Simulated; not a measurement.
Species: Ni2+. Configuration: [Ne] 3p6 3d8 4p2 (not the ground configuration).

Calculated with a radial shooting solver on a logarithmic mesh with Libxc functionals: scalar-relativistic Kohn-Sham, BP86, spin-polarised, spherical densities, point nucleus; open shells are filled with parallel spins first.

Energy parts (eV):
part                      energy
total                 -41117.948
kinetic                41687.470
electron-nucleus      -97728.203
Hartree                16612.067
exchange-correlation   -1689.282

Orbitals (lengths in bohr, moments of r in powers of bohr; <r^-3> diverges for s and p1/2; r(max) is where P^2 peaks; r(90%) holds 90 % of the orbital's charge):
| orbital | occ. | eigenvalue (eV) | r(90%) | r(max) | <r^-3> |
|---|---|---|---|---|---|
| 1s up | 1 | -8264.785 | 0.0966 | 0.03539 | - |
| 1s down | 1 | -8264.683 | 0.0966 | 0.03539 | - |
| 2s up | 1 | -1027.125 | 0.379 | 0.2044 | - |
| 2s down | 1 | -1025.789 | 0.379 | 0.2044 | - |
| 2p up | 3 | -890.2519 | 0.352 | 0.1647 | 625.6 |
| 2p down | 3 | -889.1856 | 0.352 | 0.1646 | 626.6 |
| 3p up | 3 | -112.6377 | 1.16 | 0.6396 | 84.17 |
| 3p down | 3 | -109.8882 | 1.16 | 0.6407 | 83.47 |
| 3d up | 5 | -48.1369 | 1.41 | 0.6043 | 8.585 |
| 3d down | 3 | -45.3675 | 1.41 | 0.6072 | 8.522 |
| 4p up | 2 | -21.0444 | 3.57 | 2.130 | 8.259 |
| 4p down | 0 | -18.4872 | 3.73 | 2.148 | 7.861 |

The highest occupied level is 4p up at -21.044 eV. The density falls to 0.001 e/bohr^3 at r = 3.91 bohr. Summed over all electrons, <r^2> = 25.08 bohr^2, which gives a Langevin (diamagnetic) susceptibility term of -19.9 x 10^-6 cm^3/mol. Spin moment in Bohr magnetons: 4.

Cost: the run behind this needed 0.16 s of wall time on one thread (processor not recorded).
